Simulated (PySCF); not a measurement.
Predicted microwave data (PBE0-D3(BJ)/def2-SVP geometry optimisation, gas phase in PySCF 2.14.0) for one isomer of C4H7NSi:

- Rotational constants: A = 4187, B = 2022, C = 1497 MHz
- Dipole components: |μa| = 0.26 D, |μb| = 0.33 D, |μc| = 0.83 D
- Inertial defect: -32.94 u·Å²
- κ: -0.61

Task: Which structure is it? (One computed conformer of each.)
A. `[N:1]#[C:2][CH:3]1[CH2:4][SiH2:5][CH2:6]1` with C2–C3–C4–Si5 148°, C3–C4–Si5–C6 -19°, C4–Si5–C6–C3 19°, C2–C3–C6–Si5 -148°
B. `[CH:1]#[C:2][CH2:3][SiH2:4][N:5]=[CH2:6]` with C2–C3–Si4–N5 -66°, C3–Si4–N5–C6 113°
C. `N#CC1([SiH3])CC1`
D. `C[Si@@H]1C[C@H]1C#N`
E. `[CH2:1]=[N:2][SiH2:3][C:4]#[C:5][CH3:6]` with C1–N2–Si3–C4 0°

Result: B. It is C#CC[SiH2]N=C, an asymmetric top, point group C1. The candidates at the same level (rigid rotor, commonest isotopes):

| SMILES | A (MHz) | B (MHz) | C (MHz) | μa (D) | μb (D) | μc (D) | Δ (u·Å²) | point group | rotor |
| --- | --- | --- | --- | --- | --- | --- | --- | --- | --- |
| C#CC[SiH2]N=C | 4187 | 2022 | 1497 | 0.26 | 0.33 | 0.83 | -32.94 | C1 | asymmetric top |
| N#CC1C[SiH2]C1 | 8367 | 1708 | 1527 | 3.76 | 0.00 | 0.74 | -25.31 | Cs | near-prolate asymmetric top |
| C=N[SiH2]C#CC | 5835 | 1389 | 1145 | 2.61 | 1.59 | 0.00 | -9.17 | near Cs | asymmetric top |
| C[Si@@H]1C[C@H]1C#N | 7314 | 1588 | 1475 | 5.34 | 0.94 | 0.87 | -44.87 | C1 | near-prolate asymmetric top |
| N#CC1([SiH3])CC1 | 3579 | 2610 | 1746 | 3.14 | 2.52 | 0.00 | -45.39 | Cs | asymmetric top |

`N#CC1([SiH3])CC1` has B 29 % too high; `C[Si@@H]1C[C@H]1C#N` has A 75 % too high; `C=N[SiH2]C#CC` has A 39 % too high; `N#CC1C[SiH2]C1` has A 100 % too high. No structure here is proved a minimum.

Run times: 5 timed runs behind this (PBE0-D3(BJ)/def2-SVP geometry optimisation; inputs of 13 atoms) took 35 s to 1.8 min of wall time each (median 40 s), on one thread of various Arm Neoverse processors. The hosts were shared with other jobs.
